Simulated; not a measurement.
C2H4FNOSi can be A, `OC(F)=C=N[SiH3]`, or B, `F[SiH]1COC=N1`.

Gas-phase electronic energies from the program, PBE0-D4/def2-TZVP geometries. CCSD(T)/CBS adds triple-zeta CCSD(T) − MP2 to the extrapolated MP2 energy (def2 sets, frozen cores). DFT in def2-TZVPP. B3LYP here is the variant with VWN-RPA as its local correlation; programs differ in this. Each species was taken in one conformer, which may not be the lowest.

Question: Which is lower in electronic energy at CCSD(T)/CBS, and by how much? (Estimate.)

Answer: Computed: B, by 388.5 kJ/mol.

Question: Give E(B) − E(A) in kJ/mol with PBE0-D4, B2PLYP, MP2/def2-TZVPP, r2SCAN-D4, B3LYP, B3LYP-D4, PBE-D4. (Estimate.)

Answer: Computed: PBE0-D4 -373.9, B2PLYP -371.2, MP2/def2-TZVPP -396.2, r2SCAN-D4 -375.2, B3LYP -351.8, B3LYP-D4 -358.4, PBE-D4 -354.1. None reverses the order clearly.

Largest T1 diagnostic: 0.015.

In def2-TZVPP, CCSD(T) changes the Hartree–Fock value by −3.6 kJ/mol (the triples alone add +0.9 kJ/mol) and MP2 changes it by −18.7 kJ/mol. From PBE to PBE0 (25 % exact exchange), in def2-TZVPP and without D4, E(B) − E(A) moves by −20.7 kJ/mol.

Wall-clock times of runs on species here (10 atoms): PBE-D4/def2-TZVPP single point (2 runs), 1.4 to 2 s each; CCSD(T)/def2-TZVPP single point (2 runs), 49 s to 3 min each. They ran on 4 threads of Arm Neoverse V2 or Intel Xeon 6975P-C. The hosts were shared, and the program was a development build.
